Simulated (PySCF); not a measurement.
Choosing a molecule for a target property.

Species are written as SMILES; each is one conformer at its optimised geometry, gas phase (atoms past krypton carry core potentials, spin–orbit coupling is left out); the electronic structure was computed with PySCF and density fitting.

Dipoles, sizes and rotational constants follow the conformer. The torsions of the flexible species, by atom-mapped SMILES:
- `[N:1]#[C:2][CH2:3][SiH2:4][Cl:5]`: C2–C3–Si4–Cl5 -65°
- `[CH2:1]=[C:2]([Br:3])[CH:4]([F:5])[F:6]`: C1–C2–C4–F5 1°

**Question.** Wanted: HOMO–LUMO gap above 10.6 eV (CAM-B3LYP/def2-SVPD) and lowest triplet excitation (Tamm–Dancoff) above 4 eV (TDA CAM-B3LYP/def2-SVPD), at PBE0-D3(BJ)/def2-SVP geometries. Which candidate meets both?
A. `C#CBBr`
B. `C[PH](C)=O`
C. `[O]=[W](=[O])([OH])[OH]`
D. `C(=C)(Br)C(F)F`
E. `N#CC[SiH2]Cl`

**Answer.** E. Computed values:
```csv
species,HOMO–LUMO gap,lowest triplet excitation (Tamm–Dancoff)
C#CBBr,8.24 eV,3.93 eV
C(=C)(Br)C(F)F,9.25 eV,4.06 eV
[O]=[W](=[O])([OH])[OH],9.60 eV,4.88 eV
C[PH](C)=O,10.25 eV,7.06 eV
N#CC[SiH2]Cl,10.91 eV,6.20 eV
```

**Question.** Wanted: vertical ionisation energy between 10.5 eV and 11 eV (ΔSCF CAM-B3LYP/def2-SVPD) and lowest singlet excitation below 7 eV (TDDFT CAM-B3LYP/def2-SVPD), at PBE0-D3(BJ)/def2-SVP geometries. Which candidate meets both?
A. `N#CC[SiH2]Cl`
B. `[O]=[W](=[O])([OH])[OH]`
C. `BrC(C(F)F)=C`
D. `C#CBBr`

**Answer.** D. Computed values:
| species | vertical ionisation energy | lowest singlet excitation |
| --- | --- | --- |
| BrC(C(F)F)=C | 10.16 eV | 5.94 eV |
| C#CBBr | 10.77 eV | 4.24 eV |
| [O]=[W](=[O])([OH])[OH] | 11.18 eV | 5.56 eV |
| N#CC[SiH2]Cl | 11.30 eV | 7.42 eV |

**Question.** Wanted: electronic spatial extent ⟨r²⟩ about the centre of nuclear charge between 700 bohr² and 850 bohr² (CAM-B3LYP/def2-SVPD) and smallest rotational constant below 3 GHz (PBE0-D3(BJ)/def2-SVP), at PBE0-D3(BJ)/def2-SVP geometries. Which candidate meets both?
A. `C=C(Br)C(F)F`
B. `B(C#C)Br`
C. `C[PH](C)=O`
D. `N#CC[SiH2]Cl`

**Answer.** D. Computed values:
```
     species  electronic spatial extent ⟨r²⟩ about the centre of nuclear charge  smallest rotational constant
  C[PH](C)=O                                                          396 bohr²                     3.762 GHz
    B(C#C)Br                                                          581 bohr²                     1.860 GHz
N#CC[SiH2]Cl                                                          780 bohr²                     1.464 GHz
C=C(Br)C(F)F                                                          923 bohr²                     1.107 GHz
```

Wall times with 6 to 11 atoms in the input: PBE0-D3(BJ)/def2-SVP geometry optimisation (4 runs), 16 to 63 s each; TDDFT CAM-B3LYP/def2-SVPD (5 runs), 58 to 93 s each. They ran on one thread of Arm Neoverse N1 (where recorded). This isn't a like-for-like benchmark. Some hosts were shared, so the times are rough.
